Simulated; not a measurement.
Molecule: 2,3,3,3-tetrafluoropropene, C₃H₂F₄ (charge 0, singlet). 
Structure (B3LYP-D3(BJ)/def2-TZVP minimum search):
```
C
C 1 1.3164
F 1 1.3411 2 122.78
H 2 1.0781 1 120.11 3 180.00
H 2 1.0803 4 119.42 1 180.00
C 1 1.5072 2 126.27 4 0.00
F 6 1.3412 1 111.25 2 0.00
F 6 1.3445 7 108.00 1 -122.11
F 6 1.3445 7 108.00 8 -115.77
```

Property: atomisation energy (electronic, to ground-state atoms), in kcal/mol. Correlated levels leave the core frozen unless marked. UHF or UKS for open shells. No spin-orbit coupling. No relativistic terms. The coupled-cluster limit lacks core correlation, which all-electron functionals hold. CBS marks a two-point X^-3 extrapolation of the correlation energy; Hartree-Fock from the larger set. The bracket is a focal-point correction in the basis named.

```
level                                                     program  atomisation energy (kcal/mol)
-------------------------------------------------  --------------  -----------------------------
PBE0-D4/def2-TZVP                                 unnamed + dftd4                          918.3
B2PLYP-D3(BJ)/def2-TZVPD                          unnamed + dftd3                          901.2
RPA@PBE/cc-pVTZ                                           unnamed                          818.6
MP2/6-31G                                                 unnamed                          758.8
CCSD(T)/cc-pwCVTZ                                         unnamed                          884.3
RI-MP2/CBS(cc-pVTZ,cc-pVQZ)+[CCSD(T)-MP2]/cc-pVTZ         unnamed                          908.7
CCSD(T)/CBS(aug-cc-pVTZ,aug-cc-pVQZ)                      unnamed                          909.8
```
